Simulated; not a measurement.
Consider the formal exchange of groups at the Si–C bond: `N=C=C[SiH2][SiH3]` + `BCSCF` → `BCS[SiH2][SiH3]` + `N=C=CCF`.

Calculated with an electronic-structure code (gas phase, PBE0-D4/def2-TZVP geometries, no zero-point term in ΔE). CCSD(T)/CBS is the MP2 limit (def2-TZVPP, def2-QZVPP) plus CCSD(T) − MP2 in def2-TZVPP, frozen cores. Functionals use def2-TZVPP. B3LYP here is the variant with VWN-RPA as its local correlation; programs differ in this. One conformer a species, not always the lowest.

`N=C=C[SiH2][SiH3]`:

Cartesian coordinates in Å:
```
N 0.942 -0.035 -3.082
C 0.905 0.382 -1.942
C 0.733 0.796 -0.713
Si 0.503 -0.408 0.677
Si -1.612 -0.148 1.648
H 1.853 -0.230 -3.486
H 0.715 1.868 -0.540
H 0.656 -1.783 0.130
H 1.544 -0.197 1.723
H -2.678 -0.459 0.657
H -1.788 1.259 2.104
H -1.773 -1.046 2.824
```

`BCSCF`:

```xyz
11

B    -2.189    0.217   -0.062
C    -0.666    0.113   -0.336
S     0.301   -0.600    1.002
C     1.947   -0.368    0.372
F     2.342    0.956    0.372
H    -2.651    0.066    1.030
H    -2.909    0.504   -0.973
H    -0.459   -0.389   -1.288
H    -0.360    1.163   -0.484
H     2.023   -0.732   -0.656
H     2.620   -0.931    1.022
```

`BCS[SiH2][SiH3]`:

Cartesian coordinates in Å:
```
B -0.925 0.589 -2.771
C -0.372 0.621 -1.321
S 1.184 -0.288 -1.083
Si 1.477 0.013 1.009
Si -0.197 -1.045 2.259
H -0.413 -0.050 -3.641
H -1.913 1.224 -3.004
H -1.165 0.211 -0.677
H -0.263 1.665 -1.001
H 1.499 1.471 1.322
H 2.807 -0.572 1.323
H -1.541 -0.616 1.782
H -0.090 -2.519 2.098
H -0.089 -0.704 3.705
```

`N=C=CCF`:

Cartesian coordinates in Å:
```
N 1.236 -0.385 -1.919
C 0.706 -0.452 -0.825
C 0.235 -0.469 0.393
C -0.652 0.600 0.946
F -1.050 1.470 -0.044
H 0.722 -0.805 -2.691
H 0.490 -1.307 1.032
H -1.551 0.161 1.394
H -0.135 1.187 1.714
```

| species | B3LYP energy (Eh) |
| --- | --- |
| `N=C=C[SiH2][SiH3]` | -714.23379 |
| `BCSCF` | -602.79649 |
| `BCS[SiH2][SiH3]` | -1045.66120 |
| `N=C=CCF` | -271.37802 |

Task: Work out ΔE.

Result: ΔE = (-1045.66120) + (-271.37802) − (-714.23379) − (-602.79649) = -0.00894 Eh = -23.5 kJ/mol. CCSD(T)/CBS gives -28.7 kJ/mol.

Largest T1 diagnostic among the species: 0.015.

The D4 term adds −3.8 kJ/mol with B3LYP and −2.2 kJ/mol with PBE0; it sums over pairs of atoms, weighted by their polarisabilities, and B3LYP, whose exchange is more repulsive, gets the larger term. From PBE to PBE0 (25 % exact exchange), in def2-TZVPP and without D4, ΔE moves by −3.7 kJ/mol.

Wall-clock times of runs on species here (9 to 14 atoms): PBE0-D4/def2-TZVPP single point (4 runs), 1.9 to 5.5 s each; MP2/def2-QZVPP single point (4 runs), 15 to 36 s each; PBE0-D4/def2-TZVP relaxation (4 runs), 31 to 46 s each; PBE0-D4/def2-TZVP vibrational analysis (3 runs), 99 s to 4.6 min each; CCSD(T)/def2-TZVPP single point (4 runs), 46 s to 14 min each. They ran on 2 to 4 threads of various Arm Neoverse and Intel Xeon processors. The hosts were shared, so the times are rough. The program was a development build.
